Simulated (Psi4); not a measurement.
H₂N, charge -1, singlet, at a GFN2-xTB geometry (a state made from the parent by changing its charge) (a gas-phase anion, which may not be bound at this level), atoms displaced at random by about 0.08 Å a coordinate; HF/cc-pVDZ, gradient (Psi4).

Psi4 was given this input:
```
memory 2 GB

molecule {
-1 1
  N    -0.12586004    0.16521066   -0.03650494
  H    -0.82952522   -0.52553069   -0.15317912
  H     0.88000148   -0.54483517    0.07152193
symmetry c1
no_reorient
no_com
}

set basis cc-pvdz

gradient('scf')
print_variables()
```

What the program printed (banner, timings and long lists left out):

```
gradient() will perform analytic gradient computation.

   => Loading Basis Set <=

    Name: CC-PVDZ
    Role: ORBITAL
    Keyword: BASIS

         ---------------------------------------------------------
                                   SCF
               by Justin Turney, Rob Parrish, Andy Simmonett
                          and Daniel G. A. Smith
                              RHF Reference
         ---------------------------------------------------------

  ==> Geometry <==

    Molecular point group: c1
    Full point group: C1

    Geometry (in Angstrom), charge = -1, multiplicity = 1:

       Center              X                  Y                   Z               Mass
    ------------   -----------------  -----------------  -----------------  -----------------
         N           -0.125860040000     0.165210660000    -0.036504940000    14.003074004430
         H           -0.829525220000    -0.525530690000    -0.153179120000     1.007825032230
         H            0.880001480000    -0.544835170000     0.071521930000     1.007825032230

  Running in c1 symmetry.

  Rotational constants: A =     20.02298  B =      9.01650  C =      6.25662 [cm^-1]
  Rotational constants: A = 600273.98432  B = 270307.75895  C = 187568.83555 [MHz]
  Nuclear repulsion =    7.034617517946740

  Charge       = -1
  Multiplicity = 1
  Electrons    = 10
  Nalpha       = 5
  Nbeta        = 5

  ==> Algorithm <==

  SCF Algorithm Type is DF.
  DIIS enabled.
  MOM disabled.
  Fractional occupation disabled.
  Guess Type is SAD.
  Energy threshold   = 1.00e-08
  Density threshold  = 1.00e-08
  Integral threshold = 1.00e-12

  ==> Primary Basis <==

  Basis Set: CC-PVDZ
    Blend: CC-PVDZ
    Number of shells: 12
    Number of basis functions: 24
    Number of Cartesian functions: 25
    Spherical Harmonics?: true
    Max angular momentum: 2

   => Loading Basis Set <=

    Name: (CC-PVDZ AUX)
    Role: JKFIT
    Keyword: DF_BASIS_SCF

  ==> Integral Setup <==

  SCF_SUBTYPE=INCORE selected. In-core MEM_DF algorithm will be used.
  Using in-core AOs.

  ==> MemDFJK: Density-Fitted J/K Matrices <==

    J tasked:                   Yes
    K tasked:                   Yes
    wK tasked:                   No
    Algorithm:                 Core
    Schwarz Cutoff:           1E-12
    Mask sparsity (%):       0.0000
    Fitting Condition:        1E-10

   => Auxiliary Basis Set <=

  Basis Set: (CC-PVDZ AUX)
    Blend: CC-PVDZ-JKFIT
    Number of shells: 42
[...]
  @DF-RHF Final Energy:   -55.46178419464007
    Total Energy =                        -55.4617841946400745
[...]
 Magnitude           :                                                    0.4953601

 ------------------------------------------------------------------------------------

         ------------------------------------------------------------
                                   SCF GRAD
                          Rob Parrish, Justin Turney,
                       Andy Simmonett, and Alex Sokolov
         ------------------------------------------------------------

  ==> Geometry <==

    Molecular point group: c1
    Full point group: C1

    Geometry (in Angstrom), charge = -1, multiplicity = 1:

       Center              X                  Y                   Z               Mass
    ------------   -----------------  -----------------  -----------------  -----------------
         N           -0.125860040000     0.165210660000    -0.036504940000    14.003074004430
         H           -0.829525220000    -0.525530690000    -0.153179120000     1.007825032230
         H            0.880001480000    -0.544835170000     0.071521930000     1.007825032230

  Nuclear repulsion =    7.034617517946740

  ==> Basis Set <==

  Basis Set: CC-PVDZ
    Blend: CC-PVDZ
    Number of shells: 12
    Number of basis functions: 24
    Number of Cartesian functions: 25
    Spherical Harmonics?: true
    Max angular momentum: 2

  ==> DFJKGrad: Density-Fitted SCF Gradients <==

    Gradient:                    1
    J tasked:                  Yes
    K tasked:                  Yes
    wK tasked:                  No
    Integrals threads:           1
    Schwarz Cutoff:          1E-12
    Fitting Condition:       1E-10

   => Auxiliary Basis Set <=

  Basis Set: (CC-PVDZ AUX)
    Blend: CC-PVDZ-JKFIT
    Number of shells: 42
    Number of basis functions: 116
    Number of Cartesian functions: 131
    Spherical Harmonics?: true
    Max angular momentum: 3

  -Total Gradient:
     Atom            X                  Y                   Z
    ------   -----------------  -----------------  -----------------
       1       -0.082295487111     0.002698149926    -0.010755734184
       2        0.018367547015     0.032386170992     0.003542420407
       3        0.063927940096    -0.035084320918     0.007213313777

  Variable Map:
  ----------------------------------------------------------------------------
[...]
  Array Variable Map:
  ----------------------------------------------------------------------------
[...]
[...]
```
